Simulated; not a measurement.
**Molecular dynamics of H₁₁C₂NO₄**

Input:

```yaml
crystal:
  lattice:
    - [5.491447, 0.0, 0.0]
    - [0.0, 5.491447, 0.0]
    - [0.0, 0.0, 5.491447]
  atoms:
    - { symbol: O, position: [0.5613298, 0.48914458, 0.63592577] }
    - { symbol: H, position: [0.69131461, 0.60355658, 0.57881571] }
    - { symbol: H, position: [0.57564375, 0.34807805, 0.52626682] }
    - { symbol: O, position: [0.84083366, 0.45476412, 1.0566753] }
    - { symbol: H, position: [0.73187852, 0.46910306, 0.91194901] }
    - { symbol: H, position: [0.75156084, 0.33542325, 1.15650108] }
    - { symbol: O, position: [0.11608991, 0.19159689, 0.71494085] }
    - { symbol: H, position: [0.21817574, 0.32259682, 0.64923933] }
    - { symbol: H, position: [0.0243005, 0.27608992, 0.8444893] }
    - { symbol: O, position: [0.95393475, 0.74932258, 0.50717947] }
    - { symbol: H, position: [0.99557008, 0.92181546, 0.54173711] }
    - { symbol: H, position: [0.94059217, 0.7289313, 0.32991864] }
    - { symbol: C, position: [0.30374808, 0.76926622, 0.03247932] }
    - { symbol: C, position: [0.41862806, 0.96353117, 0.1606574] }
    - { symbol: "N", position: [0.51858351, 1.11942497, 0.26347894] }
    - { symbol: H, position: [0.35200214, 0.59132996, 0.11582514] }
    - { symbol: H, position: [0.10453616, 0.78961952, 0.03208674] }
    - { symbol: H, position: [0.36133052, 0.76846225, -0.15919943] }
basis:
  ecutwfc: 420.0
kpoints:
  mp_grid: { grid: [1, 1, 1] }
hamiltonian:
  xc: pbe
scf:
  occupations: { method: fermi_dirac, width: 0.02 }
  lower_state_search: "off"
md:
  timestep: 0.5
  n_steps: 300
  ensemble: nvt_langevin
  temperature: 350.0
  initial_velocities: maxwell_boltzmann
  seed: 343869
  friction: 0.02
```

Launched with:

```bash
$ dft run input.yaml --threads 1 --pin off --max-ram 3072MiB --backend cpu --events-out ev --progress --plain --runs-dir out
```

It starts from a partly relaxed structure (largest force component 0.38 eV/Å).

Output, in part (step lines):

```
md step     0: t =     0.00 fs  T =   330.6 K  F+E_penalty+E_count = -3332.04420637 eV  E_kin = 0.769097 eV  (9 SCF iters)
md step     1: t =     0.50 fs  T =   318.0 K  F+E_penalty+E_count = -3332.02871948 eV  E_kin = 0.739789 eV  (8 SCF iters)
md step     2: t =     1.00 fs  T =   297.6 K  F+E_penalty+E_count = -3331.97147001 eV  E_kin = 0.692351 eV  (8 SCF iters)
md step     3: t =     1.50 fs  T =   268.4 K  F+E_penalty+E_count = -3331.89672032 eV  E_kin = 0.624502 eV  (8 SCF iters)
md step     4: t =     2.00 fs  T =   240.5 K  F+E_penalty+E_count = -3331.83104463 eV  E_kin = 0.559468 eV  (8 SCF iters)
md step     5: t =     2.50 fs  T =   225.8 K  F+E_penalty+E_count = -3331.79644973 eV  E_kin = 0.525459 eV  (6 SCF iters)
md step     6: t =     3.00 fs  T =   202.6 K  F+E_penalty+E_count = -3331.80012330 eV  E_kin = 0.471368 eV  (6 SCF iters)
md step     7: t =     3.50 fs  T =   232.3 K  F+E_penalty+E_count = -3331.82717447 eV  E_kin = 0.540473 eV  (6 SCF iters)
[... lines left out ...]
md step   299: t =   149.50 fs  T =   380.1 K  F+E_penalty+E_count = -3331.30978011 eV  E_kin = 0.884477 eV  (6 SCF iters)
md step   300: t =   150.00 fs  T =   363.1 K  F+E_penalty+E_count = -3331.24468452 eV  E_kin = 0.844837 eV  (8 SCF iters)
```

The steps, from the saved trajectory:

```csv
time (fs),T (K),potential energy less start (eV)
0.0,331,0.000
5.0,224,0.204
10.0,238,0.320
15.0,252,0.368
20.0,257,0.378
25.0,229,0.447
30.0,261,0.469
35.0,317,0.325
40.0,313,0.417
45.0,277,0.545
50.0,317,0.469
55.0,317,0.547
60.0,326,0.506
65.0,339,0.494
70.0,382,0.408
75.0,325,0.520
80.0,293,0.630
85.0,270,0.634
90.0,235,0.747
95.0,217,0.791
100.0,256,0.588
105.0,284,0.455
110.0,317,0.388
115.0,206,0.591
120.0,231,0.635
125.0,284,0.640
130.0,259,0.598
135.0,283,0.616
140.0,282,0.515
145.0,250,0.754
150.0,363,0.800
```

All steps were run. The mean temperature of the second half is 25 % below the set value. A run of 0.15 ps of so small a system gives no equilibrium averages. Limits of this set-up: coarse k mesh.

Mean squared displacements from the first frame to the last, about the centre of mass: O 0.14 Å², H 0.19 Å², C 0.05 Å², N 0.20 Å².

Last frame:

```xyz
18
Lattice="5.4914 0.0000 0.0000 0.0000 5.4914 0.0000 0.0000 0.0000 5.4914" Properties=species:S:1:pos:R:3
O 2.747 2.350 3.277
H 3.157 3.187 2.895
H 3.238 1.667 2.857
O 4.405 2.787 5.888
H 3.916 3.000 5.013
H 3.993 1.977 6.222
O 0.483 1.178 4.259
H 1.126 1.779 3.940
H -0.108 1.768 4.785
O 4.824 4.372 3.075
H 4.899 5.268 3.422
H 4.716 4.467 2.120
C 1.500 4.220 0.151
C 2.373 5.199 0.830
N 3.049 5.997 1.333
H 1.569 3.175 0.384
H 0.550 4.631 0.592
H 1.393 4.281 -0.947
```

Run time: 4.4 min on 1 thread of Intel(R) Xeon(R) Processor @ 2.70GHz (shared host), peak memory 0.34 GiB.
